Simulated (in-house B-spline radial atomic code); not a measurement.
**Removing one electron from Bh XXX (Bh29+)**

Closed shell [Xe] 4f14 5d10. Computed with a B-spline radial code for spherical atoms: Koopmans values of Dirac-Hartree-Fock plus a diagonal self-energy, in second order or with its direct term screened (direct RPA, with the hole-particle interaction, or full time-dependent Hartree-Fock), linearised in energy; no-pair Dirac-Coulomb Hamiltonian, finite nucleus. Shifts add to the Koopmans value (the ΔSCF shift is orbital relaxation alone); the final value takes TDHF screening with Breit and QED.

Command:
```bash
python run_mb.py task.json out
```
Settings (nuclear radius in fm, box in bohr, cutoff in hartree):
```
basis_form          2
Z                   107
core_configuration  [Xe] 4f14 5d10
rms_radius          5.97332
mass_number         270
speed_of_light      137.036
box_radius          3.656
lmax                7
intervals           57
virtual_cutoff      45796.0
```

Run time, properties included: 94 s on 1 thread of Intel(R) Xeon(R) 6975P-C, on a shared host.

Energies in eV:

| subshell | Koopmans | ΔSCF shift | second order | direct RPA | hole-particle | TDHF | Breit + QED | final |
| --- | --- | --- | --- | --- | --- | --- | --- | --- |
| 5d5/2 | 935.20 | -1.033 | ? | ? | ? | ? | ? | ? |
| 5d3/2 | 963.21 | -1.175 | 0.609 | 0.657 | 0.577 | 0.592 | -0.775 | 963.03 |

Task: What does the self-energy do to 5d5/2?

Result: It shifts the removal energy by 0.526 eV in second order, 0.634 with direct RPA, 0.560 with the hole-particle term and 0.575 with TDHF screening (quasi-particle weight 0.991); Breit and QED add -0.457 eV. The final value is 935.32 eV, against 934 ± 4 eV (NIST, tabulated theory).
